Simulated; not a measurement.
All-electron atom: neutral oganesson in [Rn] 5f14 6d10 7s2 7p6 (a chosen configuration; the ground configuration is not known). All-electron calculation, Dirac Kohn-Sham, BLYP, spin-unpolarised, spherical densities, finite nucleus; Fermi nuclear charge, rms radius 6.14 fm (estimated from 0.836 A^(1/3) + 0.57 fm). Program: a radial shooting solver on a logarithmic mesh with Libxc functionals.

Normalised radial functions P(r) = r R(r) (large component), r in bohr:

```
   r/bohr * 7p1/2 (the largest magnitude, 0.811, reaches the edge; | marks zero)
 0.001307                             |*
 0.002112                             | *
 0.003386                             | *
 0.005471                             |  *
 0.008842                             |   *
  0.01429                             |   *
  0.02309                             | *
  0.03732                           * |
  0.06031                        *    |
  0.09669                             *
   0.1563                             |      *
   0.2525                         *   |
   0.4081                       *     |
   0.6595                             |             *
    1.066                        *    |
    1.723  *                          |
    2.762            *                |
    4.463                         *   |
    7.212                             *
```

7p1/2: eigenvalue -14.464 eV, 5 radial nodes at r = 0.0312, 0.0977, 0.223, 0.463, 0.996 bohr, <r> = 2.09 bohr, 90 % of the charge inside 3.05 bohr.

Timing: the calculation behind this took 0.24 s of wall time on one thread (processor not recorded).
